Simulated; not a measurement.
The einsteinium ion Es26+, 73 electrons, occupied as [Xe] 4f14 5d5.

All-electron calculation, Dirac Kohn-Sham, PBE, spin-unpolarised, spherical densities, point nucleus; open shells are shared between the two j in proportion to 2j + 1. Program: a radial shooting solver on a logarithmic mesh with Libxc functionals.

Energy parts (eV):
| part | energy |
|---|---|
| total | -918258.44 |
| kinetic | 1183841.32 |
| electron-nucleus | -2374467.85 |
| Hartree | 286588.96 |
| exchange-correlation | -14220.87 |

Orbitals (lengths in bohr, moments of r in powers of bohr; r(max) is where P^2 peaks):
| orbital | occ. | eigenvalue (eV) | r(max) | <r^2> | <1/r> | <r> |
|---|---|---|---|---|---|---|
| 1s1/2 | 2 | -139661.7 | 0.007033 | 0.0002104 | 142.0 | 0.01216 |
| 2s1/2 | 2 | -27392.20 | 0.04315 | 0.003062 | 36.48 | 0.05020 |
| 2p1/2 | 2 | -26481.59 | 0.03012 | 0.002075 | 36.29 | 0.04023 |
| 2p3/2 | 4 | -20923.54 | 0.04002 | 0.003233 | 24.82 | 0.05148 |
| 3s1/2 | 2 | -7576.027 | 0.1224 | 0.01988 | 13.13 | 0.1312 |
| 3p1/2 | 2 | -7165.737 | 0.1128 | 0.01773 | 12.99 | 0.1228 |
| 3p3/2 | 4 | -5858.410 | 0.1323 | 0.02375 | 9.949 | 0.1429 |
| 3d3/2 | 4 | -5235.257 | 0.1011 | 0.01764 | 9.852 | 0.1226 |
| 3d5/2 | 6 | -4982.463 | 0.1061 | 0.01922 | 9.291 | 0.1284 |
| 4s1/2 | 2 | -2494.328 | 0.2710 | 0.09023 | 5.648 | 0.2825 |
| 4p1/2 | 2 | -2306.071 | 0.2664 | 0.08914 | 5.526 | 0.2796 |
| 4p3/2 | 4 | -1949.167 | 0.3029 | 0.1144 | 4.485 | 0.3174 |
| 4d3/2 | 4 | -1658.015 | 0.2893 | 0.1111 | 4.317 | 0.3107 |
| 4d5/2 | 6 | -1593.959 | 0.2994 | 0.1186 | 4.120 | 0.3214 |
| 4f5/2 | 6 | -1211.511 | 0.2494 | 0.1062 | 3.891 | 0.3028 |
| 4f7/2 | 8 | -1193.573 | 0.2537 | 0.1096 | 3.818 | 0.3078 |
| 5s1/2 | 2 | -1046.182 | 0.5437 | 0.3453 | 2.664 | 0.5564 |
| 5p1/2 | 2 | -966.2891 | 0.5531 | 0.3619 | 2.567 | 0.5687 |
| 5p3/2 | 4 | -861.9444 | 0.6176 | 0.4448 | 2.200 | 0.6310 |
| 5d3/2 | 2 | -741.1822 | 0.6406 | 0.4907 | 2.050 | 0.6606 |
| 5d5/2 | 3 | -723.2035 | 0.6582 | 0.5156 | 1.984 | 0.6774 |

The highest occupied level is 5d5/2 at -723.20 eV. Summed over all electrons, <r^2> = 9.588 bohr^2, which gives a Langevin (diamagnetic) susceptibility term of -7.59 x 10^-6 cm^3/mol.

Timing: the run behind this needed 0.18 s of wall time on one thread (processor not recorded).
